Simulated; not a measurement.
Born–Oppenheimer molecular dynamics of BrH5Sn (7 atoms, charge 0, multiplicity 1). It starts at the highest image of a converged band. Of that band: Neighbouring images differ by up to 1.4 eV, so the band resolves the path poorly. A vibrational analysis at the climbing image gives one clearly imaginary mode, 924i cm⁻¹: a first-order saddle point.

The calculation used RHF/def2-SVP.

```
ensemble                      : NVE (velocity Verlet)
time step                     : 0.5 fs
steps asked                   : 200
starting velocities drawn for : 300 K
seed                          : 3704
```

Frames 2.5 fs apart, positions in Å, forces in eV/Å.

Velocities at 35 fs (Å/ps):

```
Sn 3.70 0.02 -0.93
H 5.64 -7.86 -61.51
H -31.09 1.38 -52.02
H -9.22 7.05 3.37
H -19.99 -5.39 37.11
Br -4.80 -0.45 0.93
H -0.12 38.55 109.69
```

```xyz
7
Properties=species:S:1:pos:R:3:forces:R:3 time_fs=35 energy_less_start_eV=-1.201 T=2153
Sn -0.051 0.004 -0.168 0.54 -1.05 -1.39
H 0.431 -0.059 1.464 -0.17 0.29 0.08
H 1.382 -0.316 -1.086 0.05 0.13 0.14
H -0.692 1.423 -0.874 -0.02 0.06 0.43
H -1.064 -1.357 -0.576 0.36 0.41 0.15
Br -2.914 -0.008 1.450 0.72 0.86 1.96
H -1.956 0.494 2.486 -1.48 -0.70 -1.36
7
Properties=species:S:1:pos:R:3:forces:R:3 time_fs=37.5 energy_less_start_eV=-0.615 T=1256
Sn -0.042 0.003 -0.170 -0.51 -0.82 -3.50
H 0.447 -0.070 1.334 0.62 0.24 2.23
H 1.307 -0.309 -1.212 0.09 0.08 0.19
H -0.715 1.440 -0.852 0.06 -0.15 0.49
H -1.101 -1.357 -0.480 0.47 0.46 -0.02
Br -2.926 -0.008 1.453 1.57 1.53 3.52
H -2.014 0.560 2.699 -2.29 -1.35 -2.91
7
Properties=species:S:1:pos:R:3:forces:R:3 time_fs=40 energy_less_start_eV=-0.889 T=1676
Sn -0.033 0.003 -0.175 -0.47 -0.57 -3.21
H 0.497 -0.066 1.324 0.73 0.25 2.00
H 1.236 -0.297 -1.325 0.06 0.06 0.33
H -0.734 1.449 -0.801 0.07 -0.13 0.45
H -1.112 -1.331 -0.386 0.33 0.20 -0.18
Br -2.936 -0.008 1.459 0.93 1.34 3.26
H -2.204 0.549 2.744 -1.63 -1.15 -2.64
7
Properties=species:S:1:pos:R:3:forces:R:3 time_fs=42.5 energy_less_start_eV=-1.310 T=2317
Sn -0.024 0.002 -0.181 0.54 -0.32 -0.92
H 0.587 -0.048 1.424 0.05 0.27 -0.23
H 1.169 -0.281 -1.419 0.07 0.04 0.47
H -0.750 1.451 -0.723 0.00 0.06 0.33
H -1.104 -1.293 -0.301 0.03 -0.23 -0.26
Br -2.946 -0.006 1.467 -1.17 -0.43 -0.88
H -2.484 0.476 2.650 0.47 0.61 1.48
7
Properties=species:S:1:pos:R:3:forces:R:3 time_fs=45 energy_less_start_eV=-0.952 T=1776
Sn -0.015 0.001 -0.188 1.18 -0.02 0.56
H 0.680 -0.014 1.515 -0.40 0.18 -1.53
H 1.107 -0.264 -1.486 0.15 0.01 0.46
H -0.765 1.457 -0.626 -0.05 0.22 0.19
H -1.094 -1.270 -0.232 -0.19 -0.54 -0.26
Br -2.957 -0.005 1.474 -1.47 -1.71 -4.30
H -2.744 0.442 2.653 0.78 1.87 4.87
7
Properties=species:S:1:pos:R:3:forces:R:3 time_fs=47.5 energy_less_start_eV=-1.154 T=2082
Sn -0.005 0.000 -0.194 1.02 0.15 1.13
H 0.751 0.031 1.520 -0.51 0.03 -1.78
H 1.055 -0.245 -1.525 0.26 -0.02 0.29
H -0.784 1.474 -0.517 -0.02 0.14 0.06
H -1.093 -1.276 -0.178 -0.10 -0.42 -0.24
Br -2.969 -0.005 1.479 -0.56 0.74 2.38
H -2.962 0.496 2.883 -0.09 -0.62 -1.84
7
Properties=species:S:1:pos:R:3:forces:R:3 time_fs=50 energy_less_start_eV=-0.805 T=1548
Sn 0.005 -0.001 -0.200 0.29 0.21 0.99
H 0.793 0.077 1.423 -0.28 -0.11 -1.21
H 1.017 -0.228 -1.548 0.33 -0.03 0.06
H -0.802 1.499 -0.404 0.08 -0.13 -0.09
H -1.098 -1.305 -0.139 0.18 -0.02 -0.25
Br -2.981 -0.005 1.486 -1.00 1.32 4.22
H -3.179 0.524 3.033 0.40 -1.23 -3.72
7
Properties=species:S:1:pos:R:3:forces:R:3 time_fs=52.5 energy_less_start_eV=-1.042 T=1912
Sn 0.015 -0.002 -0.205 -0.74 0.18 -0.20
H 0.821 0.117 1.258 0.50 -0.16 0.39
H 0.999 -0.212 -1.567 0.28 -0.01 -0.11
H -0.816 1.516 -0.297 0.14 -0.36 -0.29
H -1.092 -1.337 -0.115 0.39 0.30 -0.26
Br -2.994 -0.004 1.495 -1.33 1.08 3.72
H -3.373 0.481 2.969 0.76 -1.03 -3.24
7
Properties=species:S:1:pos:R:3:forces:R:3 time_fs=55 energy_less_start_eV=-1.298 T=2301
Sn 0.025 -0.003 -0.210 -1.48 0.09 -1.61
H 0.880 0.148 1.117 1.45 -0.10 1.94
H 0.997 -0.198 -1.592 0.10 0.04 -0.13
H -0.822 1.512 -0.208 0.11 -0.39 -0.44
H -1.064 -1.351 -0.107 0.38 0.34 -0.20
Br -3.007 -0.002 1.507 -0.17 -0.24 -0.29
H -3.527 0.382 2.728 -0.38 0.26 0.73
7
Properties=species:S:1:pos:R:3:forces:R:3 time_fs=57.5 energy_less_start_eV=-1.091 T=1993
Sn 0.035 -0.004 -0.217 -0.37 0.29 -0.92
H 1.017 0.172 1.079 0.86 -0.22 1.07
H 1.000 -0.180 -1.624 -0.11 0.09 0.00
H -0.822 1.486 -0.143 0.00 -0.21 -0.46
H -1.015 -1.347 -0.110 0.13 0.06 -0.06
Br -3.021 0.000 1.519 2.53 -1.32 -4.04
H -3.720 0.301 2.541 -3.05 1.32 4.41
7
Properties=species:S:1:pos:R:3:forces:R:3 time_fs=60 energy_less_start_eV=-1.400 T=2461
Sn 0.044 -0.004 -0.223 1.54 0.59 0.33
H 1.202 0.183 1.102 -0.51 -0.40 -0.48
H 0.997 -0.158 -1.656 -0.24 0.12 0.11
H -0.822 1.449 -0.106 -0.13 0.08 -0.37
H -0.958 -1.341 -0.117 -0.20 -0.38 0.10
Br -3.034 0.002 1.528 -1.55 0.27 1.39
H -4.048 0.281 2.557 1.09 -0.29 -1.09
7
Properties=species:S:1:pos:R:3:forces:R:3 time_fs=62.5 energy_less_start_eV=-0.777 T=1506
Sn 0.054 -0.005 -0.230 2.48 0.53 0.81
H 1.360 0.170 1.101 -1.30 -0.41 -1.11
H 0.980 -0.129 -1.682 -0.26 0.12 0.10
H -0.830 1.415 -0.090 -0.22 0.30 -0.23
H -0.912 -1.355 -0.118 -0.28 -0.52 0.18
Br -3.047 0.003 1.538 -3.48 0.57 2.61
H -4.327 0.252 2.535 3.06 -0.59 -2.35
```

Of the whole run (100 fs, mean temperature of the second half 2094 K): The conserved energy stayed within 0.9 meV per atom of its start (net change 0.21 meV per atom), so the integration is sound. The kinetic energy rose, since the run started high on the potential surface and went downhill. It ends in pieces (BrH + H4Sn), so much of that is their flight and rotation, not heat. A run of 0.1 ps of so small a system gives no equilibrium averages. The orbitals stay closed-shell, which can raise the energy where a bond breaks towards radicals; this wasn't checked here.

Run time: 6.8 min on 1 thread of Arm Neoverse V1 (shared host), peak memory 0.17 GiB.
